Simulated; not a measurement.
`[CH3][AlH][S]CF` and `FCSS` differ in one atom or group.

PBE0-D4/def2-TZVP geometries, multiplicity 1. Each molecule was computed in one conformer, which needn't be the lowest.

```json
{"property": "HOMO energy (ωB97M-V/def2-TZVPP) / eV", "`[CH3][AlH][S]CF`": "-9.82"}
{"property": "size of the dipole moment (B3LYP/def2-TZVPP) / D", "`[CH3][AlH][S]CF`": "1.75"}
{"property": "LUMO energy (PBE0/def2-TZVPP) / eV", "`[CH3][AlH][S]CF`": "-1.05"}
{"property": "size of the dipole moment (PBE/def2-TZVPP) / D", "`[CH3][AlH][S]CF`": "1.61"}
{"property": "LUMO energy (B3LYP/def2-TZVPP) / eV", "`[CH3][AlH][S]CF`": "-1.25"}
{"property": "LUMO energy (ωB97M-V/def2-TZVPP) / eV", "`[CH3][AlH][S]CF`": "0.56"}
```

(1) Give the same properties after the change, and the shifts. (Estimate.)

Results:

(1) Computed: 
```json
{"property": "HOMO energy (ωB97M-V/def2-TZVPP) / eV", "`FCSS`": "-9.68", "shift": "0.14"}
{"property": "size of the dipole moment (B3LYP/def2-TZVPP) / D", "`FCSS`": "0.77", "shift": "-0.98"}
{"property": "LUMO energy (PBE0/def2-TZVPP) / eV", "`FCSS`": "-0.85", "shift": "0.20"}
{"property": "size of the dipole moment (PBE/def2-TZVPP) / D", "`FCSS`": "0.71", "shift": "-0.90"}
{"property": "LUMO energy (B3LYP/def2-TZVPP) / eV", "`FCSS`": "-1.10", "shift": "0.15"}
{"property": "LUMO energy (ωB97M-V/def2-TZVPP) / eV", "`FCSS`": "1.24", "shift": "0.68"}
```

With PBE0 the HOMO rises by 0.12 eV and the LUMO rises by 0.20 eV, so the gap widens by about 0.08 eV. PBE moves the HOMO by 0.16 eV and ωB97M-V by 0.14 eV. Dipoles are sizes alone; their direction can turn.

B3LYP here is the variant with VWN-RPA as its local correlation; programs differ in this.

Positive LUMOs are unbound, so they and the gaps depend on the basis.

Wall times of runs on species here (7 to 11 atoms): PBE0-D4/def2-TZVPP single point (2 runs), 2.4 to 3 s each on 2 to 4 threads; B97M-V/def2-TZVPP single point, 8.5 s on 2 threads; wB97M-V/def2-TZVPP single point (2 runs), 8.5 to 11 s each on 2 to 4 threads; PBE0-D4/def2-TZVP relaxation (2 runs), 24 to 42 s each on 2 to 4 threads; PBE0-D4/def2-TZVP vibrational analysis, 75 s on 2 threads. They ran on Arm Neoverse V1 or Arm Neoverse V2. The hosts were shared, so the times are rough. The program was a development build.
